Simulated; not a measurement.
**A relaxation, step by step**

C$_{2}$H$_{10}$AlFSi, closed shell, PBE0-D4/def2-TZVP. Settings:

```yaml
hamiltonian: {xc: pbe0, dispersion: d4}
relax: {f_tol: 0.005, max_steps: 200}
```

Start, a step off a saddle point along its unstable mode:

Al1  (0.017, -0.325, 0.774)
C2  (0.772, 1.665, 0.198)
C3  (-1.910, -0.278, 0.873)
F4  (1.018, -0.783, 2.011)
H5  (0.831, 0.652, -0.370)
Si6  (0.830, -1.298, -1.437)
H7  (-0.028, 2.268, -0.231)
H8  (0.817, 1.909, 1.278)
H9  (1.731, 1.986, -0.172)
H10  (-2.312, 0.312, 1.696)
H11  (-2.347, 0.084, -0.061)
H12  (-2.250, -1.311, 1.009)
H13  (0.615, -2.711, -1.039)
H14  (2.252, -1.167, -1.906)
H15  (-0.037, -1.002, -2.622)
(Å)

| step | energy less the last (meV) | largest force component (eV/Å) |
| --- | --- | --- |
| 1 | 1088.0 | 1.286 |
| 3 | 242.5 | 0.965 |
| 5 | 39.2 | 0.343 |
| 7 | 15.3 | 0.240 |
| 9 | 7.7 | 0.063 |
| 11 | 4.6 | 0.121 |
| 13 | 3.5 | 0.152 |
| 15 | 1.5 | 0.013 |
| 17 (rejected trial) | 1.2 | 0.117 |
| 19 | 0.7 | 0.089 |
| 21 | 0.4 | 0.027 |
| 23 | 0.2 | 0.004 |
| 25 | 0.1 | 0.027 |
| 27 | 0.0 | 0.006 |
| 29 | 0.0 | 0.006 |
| 30 | 0.0 | 0.003 |

Step 13, positions (Å) and forces (eV/Å):

| atom | x | y | z | Fx | Fy | Fz |
| --- | --- | --- | --- | --- | --- | --- |
| Al1 | -0.059 | -0.807 | 0.627 | -0.040 | -0.001 | -0.015 |
| C2 | 0.745 | 1.984 | 0.174 | -0.040 | -0.080 | -0.053 |
| C3 | -1.892 | -0.218 | 0.886 | -0.017 | -0.001 | 0.018 |
| F4 | 0.919 | -0.903 | 1.967 | 0.019 | -0.001 | -0.005 |
| H5 | 0.625 | 1.274 | -0.660 | 0.009 | 0.103 | 0.152 |
| Si6 | 0.864 | -1.761 | -1.434 | 0.041 | 0.004 | -0.009 |
| H7 | -0.190 | 2.528 | 0.323 | 0.108 | -0.053 | -0.014 |
| H8 | 1.041 | 1.486 | 1.104 | -0.043 | 0.022 | -0.090 |
| H9 | 1.545 | 2.670 | -0.105 | -0.034 | 0.001 | 0.005 |
| H10 | -1.985 | 0.466 | 1.734 | 0.000 | -0.007 | -0.006 |
| H11 | -2.287 | 0.280 | -0.004 | -0.005 | -0.005 | -0.002 |
| H12 | -2.542 | -1.077 | 1.088 | 0.012 | 0.019 | -0.006 |
| H13 | 0.796 | -3.252 | -1.437 | 0.000 | 0.008 | 0.004 |
| H14 | 2.295 | -1.380 | -1.617 | -0.009 | -0.014 | -0.008 |
| H15 | 0.127 | -1.291 | -2.645 | -0.001 | 0.004 | 0.029 |

Last step (30):

Al1  (-0.070, -0.806, 0.644)
C2  (0.738, 1.977, 0.139)
C3  (-1.917, -0.253, 0.888)
F4  (0.897, -0.880, 1.994)
H5  (0.347, 1.342, -0.663)
Si6  (0.909, -1.725, -1.406)
H7  (-0.056, 2.633, 0.492)
H8  (1.130, 1.396, 0.978)
H9  (1.558, 2.561, -0.276)
H10  (-2.013, 0.498, 1.678)
H11  (-2.349, 0.155, -0.030)
H12  (-2.534, -1.110, 1.181)
H13  (0.702, -3.199, -1.507)
H14  (2.376, -1.473, -1.494)
H15  (0.282, -1.116, -2.617)
(Å)

Hardware: 8 CPU threads of an AMD EPYC, shared host. Wall time 2.6 min; peak host memory 0.73 GiB.
